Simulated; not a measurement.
A made-up structure of CH$_{4}$BClSi, closed shell:

B1  (-0.363, 1.287, -0.387)
C2  (0.556, -1.026, 0.732)
Si3  (-0.311, -0.211, -0.523)
Cl4  (-1.227, -1.261, -2.133)
H5  (-0.925, 1.983, -1.180)
H6  (0.188, 1.778, 0.560)
H7  (0.998, -0.469, 1.518)
H8  (0.688, -2.076, 0.785)
(Å)

It is relaxed with PBE-D4/def2-SVP and then PBE0-D4/def2-TZVP. Atoms count as bonded within 1.22 times the sum of their covalent radii (H–H: 0.88 Å). The end point is not checked to be a true minimum.

Q: Does its bonding change? (Judge from chemistry; the calculation decides.)

A: Computed: No: no bond forms or breaks.

Where it ends: The first stage lowers the energy by 3.32 eV in 7 steps. It ends as CH₄BClSi ([BH2][Si]([CH2])[Cl]):
```
8
angstrom
B -0.4153 1.5948 -0.4259
C 0.5742 -1.2314 0.7318
Si -0.2677 -0.3609 -0.4784
Cl -1.1389 -1.3931 -2.0138
H -0.9938 2.2301 -1.2507
H 0.1146 2.1389 0.4950
H 1.0310 -0.6671 1.5391
H 0.7001 -2.3066 0.7756
```

Labels in which every atom is bracketed show which atoms are joined, not bond orders.

For scale, one of the runs: PBE0-D4/def2-TZVP relaxation, 160 basis functions, launched by `dft run in.yaml --threads 2 --pin off --events-out ev --progress --plain --max-ram 4352MiB`. The run took about 35 s on 2 CPU threads of an Arm Neoverse V1 (shared host).
